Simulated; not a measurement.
Reaction (ligand exchange at the Si–O bond): `CO[SiH2]OC` + acetic acid → `CO[SiH2]OC(C)=O` + CH₃OH

Gas-phase electronic energies from the program, PBE0-D4/def2-TZVP geometries. CCSD(T)/CBS is the MP2 limit (def2-TZVPP, def2-QZVPP) plus CCSD(T) − MP2 in def2-TZVPP, frozen cores. This one scheme is used for every species. DFT in def2-TZVPP. One conformer a species, not always the lowest.

```tsv
species	ωB97M-V energy (Eh)
`CO[SiH2]OC`	-521.02053
`CC(=O)O`	-229.10750
`CO[SiH2]OC(C)=O`	-634.40472
CH₃OH	-115.71773
```

(1) Work out ΔE.

Largest T1 diagnostic among the species: 0.015.

## Answers

(1) ΔE = (-634.40472) + (-115.71773) − (-521.02053) − (-229.10750) = 0.00558 Eh = +14.7 kJ/mol. CCSD(T)/CBS gives +12.4 kJ/mol.

Wall-clock time of a run on species here: CCSD(T)/def2-QZVPP single point, 87 s. It ran on 2 threads (processor not recorded). Development build of the program.
